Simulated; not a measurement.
Values are calculated unless marked as measured or tabulated.
Ionisation ladder of tellurium, from Te XI to Te XXI. Each ion is in the ground configuration listed by NIST, and IE = E(next ion) - E(this ion). Code: a radial shooting solver on a logarithmic mesh with Libxc functionals. Model: scalar-relativistic Kohn-Sham, BLYP, spin-polarised, spherical densities, finite nucleus; open shells are filled with parallel spins first (spin-orbit coupling, left out, can overturn this in heavy ions); Fermi nuclear charge, rms radius 4.7423 fm.

species,configuration,E (hartree),"IE, Delta-SCF (eV)",<r> HOMO (bohr),"IE, NIST (eV)",kind,error (eV)
Te XI,[Kr] 4d6,-6763.61547,215.83,0.866,215,theory,+0.8
Te XII,[Kr] 4d5,-6755.68370,247.33,0.845,245,theory,+2.3
Te XIII,[Kr] 4d4,-6746.59432,273.38,0.829,272,theory,+1.4
Te XIV,[Kr] 4d3,-6736.54776,300.03,0.815,299,theory,+1.0
Te XV,[Kr] 4d2,-6725.52179,327.24,0.801,328,theory,-0.8
Te XVI,[Kr] 4d1,-6713.49610,354.92,0.788,354,theory,+0.9
Te XVII,[Kr],-6700.45291,465.85,0.735,461,theory,+4.8
Te XVIII,[Ar] 3d10 4s2 4p5,-6683.33339,495.40,0.727,491,theory,+4.4
Te XIX,[Ar] 3d10 4s2 4p4,-6665.12779,524.99,0.719,522,theory,+3.0
Te XX,[Ar] 3d10 4s2 4p3,-6645.83484,563.49,0.710,555,theory,+8.5
Te XXI,[Ar] 3d10 4s2 4p2,-6625.12694,594.72,0.703,599,theory,-4.3

Reference values: NIST Atomic Spectra Database (exp. = measured, semi-emp. = semi-empirical, theory = theoretical value adopted there). The ionisation energy per charge of the ion left behind rises most, in proportion, at Te XVII ([Kr]), from 22.183 to 27.403 eV. Open shells are spherical and high-spin; term and fine-structure splittings are not resolved. Spin-orbit splitting is averaged out at the scalar-relativistic level.

Timing: 12 timed runs behind this took 0.23 to 5.8 s of wall time each (median 0.25 s), on one thread (processor not recorded).
